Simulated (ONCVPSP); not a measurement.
Plane-wave convergence, ONCV potential for neptunium (Np)

neptunium, optimised norm-conserving Vanderbilt (ONCV), made with ONCVPSP 4.0.1 (PBE, scalar-relativistic). Core [Xe] 4f14 5d10, reference 5f4 6s2 6p6 6d1 7s1 7p1. Waves: 6s+7s: rc 2.60 bohr, ncon 4, nbas 8, qcut 6 1/bohr, 2 projectors; 6p+7p: rc 3.00 bohr, ncon 4, nbas 9, qcut 4.7 1/bohr, 2 projectors; 6d: rc 4.00 bohr, ncon 4, nbas 9, qcut 3.3 1/bohr, 1 projector; 5f: rc 1.75 bohr, ncon 3, nbas 8, qcut 8 1/bohr, 2 projectors, debl 2.4 Ha. Local part: polynomial inside 1.45 bohr (lpopt 2, dvloc0 3 Ha). Core correction: none.

**Question.** For each optimised wave give the share of its norm inside rc, the residual kinetic energy above qcut (Ha) and the cutoffs (Ha) for errors of 10, 1, 0.1 and 0.01 mHa per electron.

**Answer.**

| wave | norm inside rc | residual KE | 10 mHa | 1 mHa | 0.1 mHa | 0.01 mHa |
| --- | --- | --- | --- | --- | --- | --- |
| 6s | 0.984 | 1.5e-08 | 7.0 | 9.9 | 12.1 | 13.8 |
| 7s | 0.139 | 2.7e-08 | 6.0 | 9.6 | 12.2 | 14.2 |
| 6p | 0.963 | 3.2e-08 | 4.0 | 5.2 | 6.3 | 7.0 |
| 7p | 0.054 | 1.6e-07 | 2.6 | 4.0 | 5.1 | 6.3 |
| 6d | 0.793 | 9.8e-06 | 3.1 | 4.0 | 4.9 | 5.9 |
| 5f | 0.765 | 2.0e-04 | 25.4 | 29.4 | 46.3 | 133.8 |
| f projector 2 | 0.105 | 7.4e-04 | 26.5 | 31.4 | 73.8 | 136.0 |

The occupied waves need 29 Ha and 46 Ha for 1 and 0.1 mHa.

Time and hardware: the ONCVPSP run behind this needed 5.1 s (wall time) on one thread (processor not recorded).
